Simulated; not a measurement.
The gradient vanishes at this geometry of W(O)3 (point group C3v).

```xyz
4

W     -0.1942    -0.3372    -0.2624
O      1.4911    -0.2079    -0.5568
O     -0.4026    -0.6489     1.4118
O     -0.8942     1.1940    -0.5927
```
Charge 0, spin multiplicity 1.

Task: Is this stationary point a minimum or a saddle point for PBE0/def2-TZVP with def2 ECPs, unrestricted? Give the evidence from the Hessian.

Result: Minimum. Vibrational wavenumbers (cm⁻¹): 286, 348, 348, 970, 970, 1053. No other multiplicity that converged ends lower. At this point <S²> = 0.00. Spin–orbit coupling is left out, which matters for heavy atoms.
